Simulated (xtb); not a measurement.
IK, singlet, geometry from GFN2-xTB (such geometries of metal compounds can be far from the true shape), atoms displaced at random by about 0.06 Å a coordinate; GFN2-xTB run with xtb.

This input is right and runs as meant.

Input for xtb:
```
$ xtb mol.xyz --gfn 2 --chrg 0 --uhf 0 --ohess --json

# file mol.xyz
2

K      0.02397740     0.10397676    -2.37652028
I     -0.03165660    -0.08569061     0.80005001
```

It converges to -4.08480 Eh.

Edit:
```diff
-$ xtb mol.xyz --gfn 2 --chrg 0 --uhf 0 --ohess --json
+$ xtb mol.xyz --gfn 2 --chrg 0 --uhf 0 --hess --json
```

Task: What does the program do after this edit?

Result: --hess was run on a geometry that wasn't optimised. The run ends without an error and gives nearly the same energy, 37.5 µEh from the correct input's -4.08480 Eh.

Edit:
```diff
-$ xtb mol.xyz --gfn 2 --chrg 0 --uhf 0 --ohess --json
+$ xtb mol.xyz --gfn 3 --chrg 0 --uhf 0 --ohess --json
```

Task: What does the program do after this edit?

Result: --gfn 3 names no method. The program accepts it and gives the same energy as the correct input, -4.08480 Eh, so here the slip does no harm.

Edit:
```diff
-$ xtb mol.xyz --gfn 2 --chrg 0 --uhf 0 --ohess --json
+$ xtb mol.xyz --gfn 2 --chrg 0 --uhf 0 --ohess --solvent --json
```

Task: Predict the outcome of the edited job.

Result: An option is misspelt. The program ignores the option; the run is otherwise unchanged.
